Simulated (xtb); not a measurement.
AgF, charge -1, doublet, at a GFN2-xTB geometry (such geometries of metal compounds can be far from the true shape) (the multiplicity is a formal guess).

Input for xtb:
```
$ xtb mol.xyz --gfn 2 --chrg -1 --uhf 1 --etemp 10000 --json

# file mol.xyz
2

Ag    -0.00000000    -0.00000000    -0.38161718
F      0.00000000     0.00000000     1.99288972
```

**Question.** What does this run give for the total energy (a free energy at this electronic temperature), partial charges in atom order?

**Answer.** 
| Item | Result |
|---|---|
| total energy (a free energy at this electronic temperature) | -8.8736 Eh |
| partial charges in atom order | Ag1 -0.46, F2 -0.54 |
